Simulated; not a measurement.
Species: the silicon ion Si3+. Configuration: [Ne] 3s1. All-electron calculation, non-relativistic Kohn-Sham, exchange-only B88, spin-polarised, spherical densities, point nucleus; open shells are filled with parallel spins first. Program: a radial shooting solver on a logarithmic mesh with Libxc functionals.

Normalised radial functions P(r) = r R(r), r in bohr:

| r | 2s down |
|---|---|
| 0.006479 | 0.1598 |
| 0.007247 | 0.1768 |
| 0.008171 | 0.1967 |
| 0.009213 | 0.2185 |
| 0.01039 | 0.2422 |
| 0.01162 | 0.2661 |
| 0.0131 | 0.2936 |
| 0.01477 | 0.3231 |
| 0.01652 | 0.3522 |
| 0.01863 | 0.3849 |
| 0.021 | 0.4189 |
| 0.02368 | 0.4537 |
| 0.02649 | 0.4864 |
| 0.02986 | 0.5207 |
| 0.03367 | 0.5533 |
| 0.03796 | 0.5830 |
| 0.04246 | 0.6065 |
| 0.04788 | 0.6254 |
| 0.05398 | 0.6358 |
| 0.06086 | 0.6351 |
| 0.06808 | 0.6222 |
| 0.07676 | 0.5926 |
| 0.08654 | 0.5440 |
| 0.0968 | 0.4793 |
| 0.1091 | 0.3874 |
| 0.1231 | 0.2711 |
| 0.1387 | 0.1303 |
| 0.1552 | -0.0217 |
| 0.175 | -0.2036 |
| 0.1973 | -0.3999 |
| 0.2224 | -0.6029 |
| 0.2488 | -0.7902 |
| 0.2805 | -0.9782 |
| 0.3163 | -1.1414 |
| 0.3538 | -1.2614 |
| 0.3989 | -1.3461 |
| 0.4497 | -1.3790 |
| 0.5071 | -1.3576 |
| 0.5672 | -1.2906 |
| 0.6395 | -1.1750 |
| 0.721 | -1.0249 |
| 0.8129 | -0.8541 |
| 0.9093 | -0.6892 |
| 1.025 | -0.5202 |
| 1.156 | -0.3703 |
| 1.303 | -0.2472 |
| 1.458 | -0.1590 |
| 1.644 | -0.0918 |
| 1.853 | -0.0485 |
| 2.073 | -0.0245 |
| 2.337 | -0.0106 |
| 2.635 | -0.0041 |
| 2.971 | -0.0014 |
| 3.323 | -0.0004 |
| 3.747 | -0.0001 |
| 4.224 | 0.0000 |
| 4.763 | 0.0000 |
| 5.327 | 0.0000 |
| 6.007 | 0.0000 |

2s down: eigenvalue -173.54 eV, 1 radial node at r = 0.153 bohr, <r> = 0.568 bohr, 90 % of the charge inside 0.894 bohr.

Cost: the run behind this took 0.26 s on one thread (processor not recorded).
